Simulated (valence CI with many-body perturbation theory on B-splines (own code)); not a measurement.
The numbers below are computed, except where a source is named.
# Hyperfine factors and g values of Ra XXV

Level of theory: valence CI with perturbative core correlation (CI+MBPT): four valence electrons over a frozen Dirac-Fock core [Kr] 4d10 4f14, a basis of 11 s, 11 p, 9 d, 7 f, 5 g, 2 h, 1 i functions for each j, with the one-electron correlation potential Σ1 (screened to all orders), the two-electron term Σ2, the three-electron term Σ3, Breit, model QED; selected single and double excitations, second order for the rest (own B-spline code, finite nucleus).

No measured spectrum was set against this ion. As an estimate, levels hold to about 250 cm⁻¹ or 0.2 % of their energy and the worst to 1 %, as in measured heavy ions of charge 2 to 7. The list stops below the first excitations out of the core.

A/g_I is the dipole constant over the nuclear g factor μ/I (μ in nuclear magnetons, uniformly magnetised nucleus), B/Q the quadrupole constant per barn. Both hold the static response of the core; the bare values leave it out. Large factors of s and p1/2 electrons are usually good to 5 to 10 %; those of open d and f shells near neutrality can be off by tens of per cent, and small factors of p3/2, d and f electrons come from cancelling terms and can be off by a factor of two or in sign, in half-filled shells by more. B is blank for J = 1/2, where it vanishes, and for nearly pure S terms. Energies count from the lowest level. Levels with J = 0 are left out.

Levels are named by their leading jj configuration (3d3/2^4 stands for four electrons in 3d with j = 3/2), which in mixed levels can hold well under half, so a name can repeat and another be missing.

```
                 Level  E (eV)      g  A/g_I (MHz)  A/g_I bare  B/Q (MHz/b)  B/Q bare
(5s^2 5p1/2 5p3/2) J=1   47.67  1.499       -44100      -43600        25300     23800
(5s^2 5p1/2 5p3/2) J=2   50.04  1.181        89800       85200        43400     40900
    (5s^2 5p3/2^2) J=2   99.57  1.316        23600       21600         7070      6700
(5s 5p1/2^2 5p3/2) J=2  105.17  1.574       239000      227000        44300     41700
(5s 5p1/2^2 5p3/2) J=1  112.93  1.069      -188000     -180000        34400     32400
```

Time and hardware: the run behind this needed 2.3 min of wall time on one thread of AMD EPYC 7R43 (Zen 3). The host was shared with other jobs.
